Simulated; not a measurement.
Results of a calculation; reference values are marked as such.
Ionisation ladder of iridium, from Ir XLV to Ir LXVI. Each ion is in the ground configuration listed by NIST, and IE = E(next ion) - E(this ion). Code: a radial shooting solver on a logarithmic mesh with Libxc functionals. Model: scalar-relativistic Kohn-Sham, BLYP, spin-polarised, spherical densities, finite nucleus; open shells are filled with parallel spins first (spin-orbit coupling, left out, can overturn this in heavy ions); Fermi nuclear charge, rms radius 5.4032 fm.

species	configuration	IE, Delta-SCF (eV)	-e(HOMO) (eV)	HOMO	IE, NIST (eV)	kind	error (eV)
Ir XLV	[Ar] 3d10 4s2 4p3	2303.3	2275.5	4p up	2258	theory	+45.3
Ir XLVI	[Ar] 3d10 4s2 4p2	2361.2	2333.6	4p up	2435	theory	-73.8
Ir XLVII	[Ar] 3d10 4s2 4p1	2418.4	2391.2	4p up	2500	theory	-81.6
Ir XLVIII	[Ar] 3d10 4s2	2669.5	2642.5	4s	2656	theory	+13.5
Ir XLIX	[Ar] 3d10 4s1	2735.3	2707.5	4s up	2720	semi-emp.	+14.9
Ir L	[Ar] 3d10	4573.6	4509.6	3d	4540	theory	+33.6
Ir LI	[Ar] 3d9	4707.1	4642.6	3d down	4668	theory	+39.1
Ir LII	[Ar] 3d8	4841.7	4776.7	3d down	4806	theory	+35.7
Ir LIII	[Ar] 3d7	4977.0	4911.7	3d down	4952	theory	+25.0
Ir LIV	[Ar] 3d6	5113.1	5047.5	3d down	5092	theory	+21.1
Ir LV	[Ar] 3d5	5289.0	5221.0	3d up	5229	theory	+60.0
Ir LVI	[Ar] 3d4	5430.7	5362.2	3d up	5466	theory	-35.3
Ir LVII	[Ar] 3d3	5573.2	5504.3	3d up	5609	theory	-35.8
Ir LVIII	[Ar] 3d2	5716.6	5647.3	3d up	5765	theory	-48.4
Ir LIX	[Ar] 3d1	5860.5	5791.0	3d up	5910	theory	-49.5
Ir LX	[Ar]	6443.5	6383.7	3p	6315	theory	+128.5
Ir LXI	[Ne] 3s2 3p5	6569.9	6510.5	3p down	6441	theory	+128.9
Ir LXII	[Ne] 3s2 3p4	6694.5	6636.0	3p down	6580	theory	+114.5
Ir LXIII	[Ne] 3s2 3p3	6858.8	6797.0	3p up	6708	theory	+150.8
Ir LXIV	[Ne] 3s2 3p2	6988.4	6926.9	3p up	7274	theory	-285.6
Ir LXV	[Ne] 3s2 3p1	7115.8	7055.5	3p up	7421	theory	-305.2
Ir LXVI	[Ne] 3s2	7735.0	7680.3	3s	7710	theory	+25.0

Reference values: NIST Atomic Spectra Database (exp. = measured, semi-emp. = semi-empirical, theory = theoretical value adopted there). Errors are taken from the NIST values before rounding. The ionisation energy per charge of the ion left behind rises most, in proportion, at Ir L ([Ar] 3d10), from 55.822 to 91.472 eV. Open shells are spherical and high-spin; term and fine-structure splittings are not resolved. Spin-orbit splitting is averaged out at the scalar-relativistic level.

Run times: 23 timed runs behind this needed 0.08 to 0.16 s of wall time each (median 0.12 s), on one thread (processor not recorded).
